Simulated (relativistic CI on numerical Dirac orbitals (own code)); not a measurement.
**Calculated levels, Ds LX**

Method of calculation: Dirac-Coulomb-Breit CI, orbitals from a KLI potential per configuration, a model potential for QED, unscaled Slater integrals (own radial code, finite nucleus).

CI space (outside the closed core [Ar] 3d10): 4s2 4p6 4d10 4f5, 4s2 4p6 4d9 4f6, 4s2 4p6 4d10 4f4 5s, 4s2 4p5 4d10 4f6, 4s2 4p6 4d10 4f3 5s2, 4s2 4p6 4d10 4f4 5p, 4s 4p6 4d10 4f6, 4s2 4p6 4d10 4f3 5s 5p, 4s2 4p6 4d10 4f4 5d, 4s2 4p6 4d10 4f3 5s 5d, 4s2 4p6 4d10 4f3 5p2, 4p6 4d10 4f7, 4s2 4p5 4d10 4f4 5s2. Levels of other configurations are missing.

The lowest level is 4s2 4p6 4d10 4f5 4G°_5/2, with 34 % of that term; Hund's rules for 4s2 4p6 4d10 4f5 give 6H° with J = 5/2, of which the calculation keeps J, while another term leads.

```
No.     Configuration  Term     J   E (eV)   %  Landé g
  1  4s2 4p6 4d10 4f5   4G°   5/2   0.0000  34    0.778
  2  4s2 4p6 4d10 4f5   4G°   7/2  33.4993  40    0.985
  3  4s2 4p6 4d10 4f5   6H°   5/2  35.2884  30    0.907
  4  4s2 4p6 4d10 4f5   4F°   3/2  36.3844  39    0.828
  5  4s2 4p6 4d10 4f5   4D°   1/2  39.0350  37    0.005
  6  4s2 4p6 4d10 4f5   2L°  15/2  39.3739  30    0.984
  7  4s2 4p6 4d10 4f5   2H°   9/2  41.1835  25    0.998
  8  4s2 4p6 4d10 4f5   2I°  11/2  42.8319  21    0.990
  9  4s2 4p6 4d10 4f5   2K°  13/2  43.6364  24    0.981
 10  4s2 4p6 4d10 4f5   2G°   7/2  46.4657  22    1.037
 11  4s2 4p6 4d10 4f5   2H°   9/2  49.7928  19    1.042
 12  4s2 4p6 4d10 4f5   2D°   5/2  52.2505  20    1.199
 13  4s2 4p6 4d10 4f5   2H°  11/2  53.9955  25    1.067
 14  4s2 4p6 4d10 4f5   4P°   3/2  55.1890  25    1.442
 15  4s2 4p6 4d10 4f5   4D°   7/2  69.2307  27    1.211
 16  4s2 4p6 4d10 4f5   6H°   9/2  71.1794  41    1.048
 17  4s2 4p6 4d10 4f5   6F°   5/2  72.9016  34    0.920
 18  4s2 4p6 4d10 4f5   4M°  15/2  73.7444  36    1.045
 19  4s2 4p6 4d10 4f5   6F°   7/2  74.2026  23    1.074
 20  4s2 4p6 4d10 4f5   4F°   3/2  74.6552  44    0.779
 21  4s2 4p6 4d10 4f5   6H°  11/2  74.7650  39    1.045
 22  4s2 4p6 4d10 4f5   2P°   1/2  75.0252  47    0.166
 23  4s2 4p6 4d10 4f5   4L°  13/2  75.7131  30    1.042
 24  4s2 4p6 4d10 4f5   4M°  17/2  75.8805  51    1.015
 25  4s2 4p6 4d10 4f5   4F°   5/2  77.9150  19    1.167
 26  4s2 4p6 4d10 4f5   4G°   7/2  79.0618  37    0.972
 27  4s2 4p6 4d10 4f5   4I°   9/2  79.5323  24    1.072
 28  4s2 4p6 4d10 4f5   2N°  21/2  80.1692  46    1.022
 29  4s2 4p6 4d10 4f5   4L°  15/2  80.2324  46    1.001
 30  4s2 4p6 4d10 4f5   2N°  19/2  80.3389  38    1.021
```

Energies count from the lowest computed level; ° marks odd parity.

The mean weight of the leading LS term, summed over parents, in these 30 levels is 32 %, and that of the leading jj configuration (from the same eigenvectors) 96 %, so jj coupling describes them better and the LS labels are nominal.

At this charge energies of transitions that change n are usually good to better than 1 %, and those within a shell (Δn = 0) to a few per cent.

LS names give the leading component of a level, which can be under half, so a name can repeat, a term be missing and a line seem to break the LS rules.

The run behind this needed 21 s on one thread (processor not recorded).
